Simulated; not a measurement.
Values are calculated unless marked as measured or tabulated.
Ionisation ladder of uranium, from U66+ to U87+. Each ion is in the ground configuration listed by NIST, and IE = E(next ion) - E(this ion). Level of theory: scalar-relativistic Kohn-Sham, PBE, spin-polarised, spherical densities, finite nucleus; open shells are filled with parallel spins first (spin-orbit coupling, left out, can overturn this in heavy ions); Fermi nuclear charge, rms radius 5.8571 fm (a radial shooting solver on a logarithmic mesh with Libxc functionals).

\begin{tabular}{lrrrrrrrrr}
species & configuration & E (hartree) & IE, Delta-SCF (eV) & -e(HOMO) (eV) & HOMO & <r> HOMO (bohr) & IE, NIST (eV) & kind & error (eV) \\ \hline
U66+ & [Ar] 3d8 & -23763.1458 & 7813.2 & 7733.0 & 3d down & 0.132 & 7730 & theory & +83.2 \\
U67+ & [Ar] 3d7 & -23476.0144 & 7984.0 & 7903.4 & 3d down & 0.131 & 7910 & theory & +74.0 \\
U68+ & [Ar] 3d6 & -23182.6096 & 8155.1 & 8074.4 & 3d down & 0.131 & 8090 & theory & +65.1 \\
U69+ & [Ar] 3d5 & -22882.9159 & 8376.0 & 8292.5 & 3d up & 0.130 & 8260 & theory & +116.0 \\
U70+ & [Ar] 3d4 & -22575.1034 & 8553.3 & 8469.3 & 3d up & 0.129 & 8650 & theory & -96.7 \\
U71+ & [Ar] 3d3 & -22260.7743 & 8731.5 & 8647.1 & 3d up & 0.128 & 8830 & theory & -98.5 \\
U72+ & [Ar] 3d2 & -21939.8984 & 8910.2 & 8825.6 & 3d up & 0.127 & 9030 & theory & -119.8 \\
U73+ & [Ar] 3d1 & -21612.4528 & 9089.4 & 9004.6 & 3d up & 0.127 & 9210 & theory & -120.6 \\
U74+ & [Ar] & -21278.4244 & 9993.9 & 9921.7 & 3p & 0.141 & 9720 & theory & +273.9 \\
U75+ & [Ne] 3s2 3p5 & -20911.1540 & 10152.1 & 10080.4 & 3p down & 0.141 & 9870 & theory & +282.1 \\
U76+ & [Ne] 3s2 3p4 & -20538.0701 & 10307.6 & 10237.1 & 3p down & 0.140 & 10040 & theory & +267.6 \\
U77+ & [Ne] 3s2 3p3 & -20159.2729 & 10513.0 & 10438.2 & 3p up & 0.140 & 10200 & theory & +313.0 \\
U78+ & [Ne] 3s2 3p2 & -19772.9259 & 10674.2 & 10599.9 & 3p up & 0.139 & 11410 & theory & -735.8 \\
U79+ & [Ne] 3s2 3p1 & -19380.6566 & 10832.5 & 10759.5 & 3p up & 0.139 & 11600 & theory & -767.5 \\
U80+ & [Ne] 3s2 & -18982.5689 & 12031.4 & 11960.3 & 3s & 0.137 & 11990 & theory & +41.4 \\
U81+ & [Ne] 3s1 & -18540.4228 & 12210.1 & 12137.9 & 3s up & 0.137 & 12160 & theory & +50.1 \\
U82+ & [Ne] & -18091.7103 & 26297 & 26096 & 2p & 0.0524 & 25260 & theory & +1036.8 \\
U83+ & [He] 2s2 2p5 & -17125.3220 & 26727 & 26527 & 2p down & 0.0522 & 25680 & theory & +1046.9 \\
U84+ & [He] 2s2 2p4 & -16143.1267 & 27149 & 26954 & 2p down & 0.0519 & 26150 & theory & +999.3 \\
U85+ & [He] 2s2 2p3 & -15145.4100 & 27718 & 27508 & 2p up & 0.0516 & 26590 & theory & +1127.5 \\
U86+ & [He] 2s2 2p2 & -14126.8103 & 28158 & 27950 & 2p up & 0.0514 & 31060 & theory & -2901.8 \\
U87+ & [He] 2s2 2p1 & -13092.0153 & 28591 & 28387 & 2p up & 0.0511 & 31640 & theory & -3049.1 \\
\end{tabular}

Reference values: NIST Atomic Spectra Database (exp. = measured, semi-emp. = semi-empirical, theory = theoretical value adopted there). The ionisation energy per charge of the ion left behind rises most, in proportion, at U82+ ([Ne]), from 148.90 to 316.83 eV. Open shells are spherical and high-spin; term and fine-structure splittings are not resolved. Spin-orbit splitting is averaged out at the scalar-relativistic level.

Timing: 23 timed runs behind this took 0.06 to 0.15 s of wall time each (median 0.11 s), on one thread (processor not recorded).
